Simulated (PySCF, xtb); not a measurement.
Pt(Cp)(Me)2 (C7H11Pt), SMILES [CH3][Pt+2][CH3].c1[cH-]ccc1 (of its parts, which are bonded in the computed structure), charge +1, multiplicity 1.

Harmonic wavenumbers (cm⁻¹) from xtb with GFN2-xTB at its own minimum, in rising order: 46, 57, 84, 103, 129, 135, 180, 219, 351, 492, 523, 556, 569, 662, 694, 757, 766, 771, 780, 786, 792, 848, 857, 859, 964, 968, 1043, 1062, 1114, 1175, 1215, 1244, 1247, 1295, 1376, 1387, 1419, 1426, 1437, 1495, 2847, 2882, 2983, 2986, 3000, 3024, 3040, 3106, 3107, 3120, 3125.

**Question.** What does r2SCAN-D4/def2-SVP (PySCF 2.14.0) give at its own minimum? (The exact figures need the calculation; the answer reports its results.)

**Answer.** 61, 68, 114, 133, 166, 193, 235, 260, 393, 532, 538, 571, 581, 749, 760, 808, 815, 821, 826, 853, 859, 945, 956, 961, 976, 1005, 1044, 1081, 1125, 1214, 1245, 1269, 1336, 1368, 1379, 1385, 1420, 1437, 1474, 1542, 2989, 2999, 3137, 3142, 3199, 3205, 3225, 3235, 3242, 3256, 3260. Paired by order, the mean absolute difference is 65 cm⁻¹ and the zero-point energies are 93.1 and 97.8 kcal/mol.
